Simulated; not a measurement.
Ideal-gas functions of Cl2H2NSV, SMILES `[NH2][V](=[S])([Cl])[Cl]` at 500 K and 1 bar, from a frequency run at PBE0-D4/def2-TZVP.

Molar mass 169.94 g/mol, point group Cs (symmetry number 1), electronic degeneracy 1, moments of inertia 281.412, 310.144, 411.031 u Å². Harmonic wavenumbers (cm⁻¹, unscaled): 132, 152, 168, 186, 225, 379, 423, 479, 520, 585, 693, 782, 1516, 3541, 3677.

Use S(trans) = R[1.5 ln M + 2.5 ln T − 1.1517]; rotational temperatures θ = 24.2544 K / I; S(rot) = R[ln(√π/σ · √(T³/θAθBθC)) + 1.5]; for each mode x = 1.438777 ν̃/T, S = R[x/(eˣ − 1) − ln(1 − e⁻ˣ)] and H = RT x/(eˣ − 1); 1 cm⁻¹ = 0.0119627 kJ/mol; R = 8.31446 J/(mol·K).

Question: By hand: the entropy, in J/(mol·K).

Answer: Translation 183.6. Rotation: θ = 0.0862, 0.0782, 0.059 K, giving 127.3. Vibration, mode by mode: 16.41, 15.26, 14.44, 13.61, 12.07, 7.99, 7.18, 6.27, 5.70, 4.90, 3.83, 3.13, 0.58, 0.00, 0.00, in all 111.4. Electronic 0.0. Sum 422.3 J/(mol·K).

Question: By hand: H − E and G − E in kJ/mol, counted from the electronic energy.

Answer: Zero-point energy ½ × 13458 × 0.0119627 = 80.5; thermal vibration 28.5; translation, rotation and pV give 4 RT = 16.6. H − E = 125.6 kJ/mol, and G − E = 125.6 − 500 × 422.3/1000 = -85.6 kJ/mol.

Vibration gives 26 % of the entropy, 16.4 J/(mol·K) of it from the mode under 150 cm⁻¹: soft modes count most, and the harmonic formula is weakest for them. The sum counts one conformer and one mirror image; others add a mixing term.

Wall times of runs on this molecule (7 atoms): PBE0-D4/def2-TZVP relaxation, 20 s; PBE0-D4/def2-TZVP vibrational analysis, 77 s. They ran on 4 threads of Intel Xeon 6975P-C. The hosts were shared with other jobs. The program was a development build.
